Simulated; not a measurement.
Removal energies from the curium ion Cm12+, [Hg] 5f(5/2: 2, 7/2: 0) 6p(1/2: 2, 3/2: 0), by Delta-SCF beside the eigenvalue of the level emptied. Calculated with a radial shooting solver on a logarithmic mesh with Libxc functionals: Dirac Kohn-Sham, relativistic LDA (MacDonald-Vosko exchange, VWN5 correlation), spin-unpolarised, spherical densities, finite nucleus; Fermi nuclear charge, rms radius of each element as measured or else 0.836 A^(1/3) + 0.57 fm. Sub-shells are occupied by j as written (lower j first in brackets).

\begin{tabular}{lrrr}
removed from & final configuration & Delta-SCF (eV) & -eigenvalue (eV) \\ \hline
5f5/2 & [Hg] 5f(5/2: 1, 7/2: 0) 6p(1/2: 2, 3/2: 0) & 201.44 & 190.06 \\
6p1/2 & [Hg] 5f(5/2: 2, 7/2: 0) 6p(1/2: 1, 3/2: 0) & 211.50 & 202.69 \\
6s1/2 & [Xe] 4f14 5d10 5f(5/2: 2, 7/2: 0) 6s1 6p(1/2: 2, 3/2: 0) & 237.19 & 227.89 \\
5d5/2 & [Xe] 4f14 5d(3/2: 4, 5/2: 5) 5f(5/2: 2, 7/2: 0) 6s2 6p(1/2: 2, 3/2: 0) & 320.81 & 307.67 \\
\end{tabular}

Cost: 5 timed runs behind this took 0.18 s of wall time each, on one thread (processor not recorded).
